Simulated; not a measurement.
A set of 12 reactions (redistribution), with CCSD(T)/CBS values in kJ/mol:

| reaction | ΔE |
| --- | --- |
| `O[Si](O)(O)N[Si](O)(O)O` + `O[SiH2][O][AlH2]` → `O[Si](O)(O)[O][AlH2]` + `O[SiH2]N[Si](O)(O)O` | 2.5 |
| `[OH][InH][F]` + `O[SiH](O)O[Si](O)(F)F` → `[OH][InH][OH]` + `O[SiH](O)O[Si](F)(F)F` | -4.3 |
| `CC[SiH](O)O` + `O[SiH2][SiH3]` → `O[SiH](O)[SiH3]` + `CC[SiH2]O` | 7.6 |
| `C[Se]BCl` + `Cl[SiH2][S][GeH2][Cl]` → `C[Se]B(Cl)Cl` + `Cl[SiH2][S][GeH3]` | 1.0 |
| `[OH][Al]([Br])[O][SiH3]` + `C=C[SiH2]O` → `[SiH3][O][AlH][Br]` + `C=C(O)[SiH2]O` | 196.3 |
| `[NH2][Cd][OH]` + `N[SiH]` → `[NH2][Cd][NH2]` + `O[SiH]` | 4.6 |
| `C[Se]BCl` + `SCO[SiH2]S` → `SCOBCl` + `C[Se][SiH2]S` | -26.6 |
| `[SiH3][CH]1[AlH][SiH2]1` + `CBN(C)C` → `CN(C)B[SiH3]` + `C[CH]1[AlH][SiH2]1` | 122.4 |
| `C[SiH](C)[AlH][NH2]` + `BOC[SiH2]Cl` → `BO[SiH](C)C` + `[NH2][AlH][CH2][SiH2]Cl` | -234.2 |
| `CBO[SiH2][SiH3]` + `C[C](=O)[GeH2][F]` → `[F][GeH2][SiH2][SiH3]` + `CBOC(C)=O` | 35.6 |
| `BC[SiH2]Cl` + `FC[SiH](S)Cl` → `BC[SiH2]CF` + `S[SiH](Cl)Cl` | 2.4 |
| `Cl[SiH2]C#C[SiH2]Cl` + `CC(C)O[SiH](F)Cl` → `CC(C)O[SiH2]Cl` + `F[SiH](Cl)C#C[SiH2]Cl` | 15.1 |

Program: an electronic-structure code. Geometries: PBE0-D4/def2-TZVP. ΔE: electronic, gas phase. CBS: MP2 limit from def2 TZ/QZ plus the TZ coupled-cluster correction, frozen cores. This one scheme is used for every species. Functionals use def2-TZVPP. def2 core potentials past Kr. For Br, Cd, Ge, In, Se outer-core shells are correlated without core-valence functions, which leaves a few kJ/mol of doubt a bond. Scalar relativity is left out up to krypton. One conformer a species, not always the lowest. Close contacts that the SMILES don't draw, and that count in the energies: H···Al 1.90 Å in `[SiH3][CH]1[AlH][SiH2]1`.

Q: Give the mean, mean absolute and largest difference (level minus CCSD(T)/CBS, kJ/mol) for: r2SCAN-D4, PBE0-D4, ωB97X-V, ωB97M-V, PBE, r2SCAN, HF/def2-TZVPP, MP2/def2-TZVPP, SCS-MP2/def2-TZVPP, CCSD(T)/def2-TZVPP, HF/def2-QZVPP, MP2/def2-QZVPP, HF/CBS(def2), MP2/CBS(def2). (An estimate is asked.)

A: The calculation gave: 
| level | mean | mean absolute | largest |
| --- | --- | --- | --- |
| r2SCAN-D4 | -0.3 | 4.0 | -11.6 |
| PBE0-D4 | -1.0 | 6.2 | -18.7 |
| ωB97X-V | -0.8 | 4.4 | -13.5 |
| ωB97M-V | -1.0 | 3.2 | -9.9 |
| PBE | -1.5 | 9.4 | 34.9 |
| r2SCAN | -0.5 | 4.1 | -12.4 |
| HF/def2-TZVPP | -0.9 | 5.3 | -15.6 |
| MP2/def2-TZVPP | -0.5 | 3.4 | -11.5 |
| SCS-MP2/def2-TZVPP | -0.3 | 2.2 | 5.7 |
| CCSD(T)/def2-TZVPP | -0.4 | 1.7 | 5.2 |
| HF/def2-QZVPP | -0.7 | 5.3 | 14.8 |
| MP2/def2-QZVPP | -0.2 | 4.0 | -15.1 |
| HF/CBS(def2) | -0.7 | 5.3 | 14.9 |
| MP2/CBS(def2) | -0.1 | 4.2 | -16.7 |

The largest T1 diagnostic in the set is 0.017, for `[OH][InH][OH]` (customary mark 0.02).

CCSD(T)/CBS is a level of theory with its own doubt, and the functionals carry their triple-zeta basis error, so these figures describe this set and don't rank the functionals.

Wall times of runs on species here (4 to 16 atoms): PBE0-D4/def2-TZVPP single point (47 runs), 0.3 to 15 s each on 2 to 4 threads, plus one NVIDIA H100 GPU for 8 of the runs; wB97X-V/def2-TZVPP single point (47 runs), 0.95 to 18 s each on 2 to 4 threads, plus one NVIDIA H100 GPU for 8 of the runs; MP2/def2-QZVPP single point (40 runs), 4.2 to 64 s each on 2 to 4 threads, plus one NVIDIA H100 GPU for 8 of the runs; PBE0-D4/def2-TZVP vibrational analysis (31 runs), 6 s to 6 min each on 2 to 4 threads, plus one NVIDIA H100 GPU for 5 of the runs. They ran on various AMD EPYC, Arm Neoverse and Intel Xeon processors (where recorded). Some hosts and some GPUs were shared, so the times are rough. The program was a development build.
